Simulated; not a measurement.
Input:

```yaml
crystal:
  periodic: [false, false, false]
  atoms:
    - { symbol: B, position_ang: [0.0, 0.0, 0.0] }
    - { symbol: O, position_ang: [0.0, 0.0, 1.76] }
    - { symbol: H, position_ang: [-0.9095, -0.2814, 2.0971] }
    - { symbol: "N", position_ang: [1.3423, 0.0, -0.775] }
    - { symbol: H, position_ang: [1.8089, -0.9179, -1.0268] }
    - { symbol: H, position_ang: [1.7937, 0.9179, -1.0532] }
    - { symbol: H, position_ang: [-1.0305, 0.0, -0.595] }
    - { symbol: "N", position_ang: [0.0829, 1.7537, 0.5833] }
    - { symbol: H, position_ang: [0.4765, 1.9752, 1.5423] }
    - { symbol: H, position_ang: [-0.2631, 2.537, -0.0414] }
    - { symbol: H, position_ang: [0.0529, 1.1189, 1.5507] }
basis:
  gaussian: { orbitals: "6-31G*" }
hamiltonian:
  xc: hf
relax:
  f_tol: 0.15
  max_steps: 25
  restrain:
    - { distance: [0, 7], at: 1.55, k: 30.0 }
    - { distance: [10, 1], at: 1.01, k: 30.0 }
    - { distance: [0, 1], at: 2.61, k: 30.0 }
    - { distance: [10, 7], at: 2.26, k: 30.0 }
output:
  orbitals: {}
```

Command:

```bash
$ dft run input.yaml --threads 1 --pin off --max-ram 2048MiB --backend cpu --events-out ev --progress --plain --runs-dir out
```

Hardware: 1 thread of Arm Neoverse V1, with other jobs on the host.

**Question.** Roughly how long does this run take, and how much memory?

**Answer.** 20 s, with a peak of 0.15 GiB, for 13 ionic steps.
